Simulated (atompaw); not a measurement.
## Pa (Z = 91) PAW (atompaw): all-electron and pseudo phase curves

```
Element                 : protactinium
Generator               : atompaw 4.2.0.5
Type                    : PAW
Functional              : PBE
Relativity              : scalar-relativistic
Frozen core             : [Rn]
Valence charge          : 5
Reference configuration : 5f2 6d1 7s1.5 7p0.5
Partial waves           : 7s (bound): rc 3.00 bohr; 7s channel at 2.05 Ry: rc 3.00 bohr; 7p (bound): rc 3.00 bohr; 7p channel at 1.95 Ry: rc 3.00 bohr; 6d (bound): rc 3.00 bohr; 6d channel at 2.15 Ry: rc 3.00 bohr; 5f (bound): rc 3.00 bohr; 5f channel at 4.7 Ry: rc 3.00 bohr
Local potential         : vpsmatchnc scheme with l = 4 at 0 Ry, radius 2.25 bohr
Core correction         : smooth core density matched at 2.90 bohr
Augmentation charge     : sinc compensation charge, radius 2.95 bohr; PAW radius 3.00 bohr; waves and projectors: custom polynom gramschmidtortho
```

The phase is arctan(r·u′/u) with u = r·R(r), unwrapped; energies in Ry, scanned from -2 to 5 Ry. A pole is an energy at which the radial function vanishes at the test radius. The pseudo phase is shifted by a multiple of π to meet the all-electron one at the reference energy, and phase errors are pseudo minus all-electron; the curves can meet again beyond the range given. Levels narrower than the energy grid can be missing from the lists of poles.

```
channel  radius (bohr)  reference energy (Ry)  poles, all-electron  poles, pseudo  unbroken range about the reference energy with phases within 0.05 rad  phase error 1 Ry above the reference energy (rad)
      s           3.01                  -0.34                 2.59           2.59                                                              below 4.8                                             -0.002
      p           3.01                  -0.11          -1.42, 4.38    -1.49, 4.39                                                            -1.5 to 0.8                                             +0.145
      d           3.01                  -0.21                 0.89     0.89, 4.54                                                              below 3.3                                             -0.000
      f           3.01                  -0.22          -0.08, 3.98    -0.06, 4.03                                                            -0.3 to 0.4                                             +0.090
```

Note: ghost states, extra bound levels that the all-electron valence spectrum of the same l lacks: s at -75.2 eV, s at -54.9 eV, p at -24.1 eV. A true bound ghost makes a file unfit for plane-wave use.

Phases in the d channel:

| E (Ry) | all-electron | pseudo |
| --- | --- | --- |
| -2.00 | 1.297 | 1.296 |
| -1.76 | 1.270 | 1.270 |
| -1.52 | 1.234 | 1.234 |
| -1.28 | 1.183 | 1.182 |
| -1.04 | 1.102 | 1.102 |
| -0.80 | 0.958 | 0.958 |
| -0.56 | 0.643 | 0.642 |
| -0.32 | -0.116 | -0.117 |
| -0.08 | -0.919 | -0.919 |
| 0.16 | -1.263 | -1.264 |
| 0.40 | -1.420 | -1.420 |
| 0.64 | -1.509 | -1.509 |
| 0.88 | -1.569 | -1.569 |
| 1.12 | -1.615 | -1.615 |
| 1.36 | -1.654 | -1.655 |
| 1.60 | -1.691 | -1.691 |
| 1.84 | -1.728 | -1.728 |
| 2.08 | -1.769 | -1.769 |
| 2.32 | -1.819 | -1.819 |
| 2.56 | -1.884 | -1.885 |
| 2.80 | -1.979 | -1.981 |
| 3.04 | -2.132 | -2.143 |
| 3.28 | -2.418 | -2.465 |
| 3.52 | -2.976 | -3.132 |
| 3.76 | -3.663 | -3.870 |
| 4.00 | -4.079 | -4.258 |
| 4.24 | -4.289 | -4.469 |
| 4.48 | -4.407 | -4.654 |
| 4.72 | -4.482 | -5.205 |
| 4.96 | -4.533 | -7.312 |

Cost: the atompaw run behind this needed 12 s of wall time on one thread (processor not recorded).
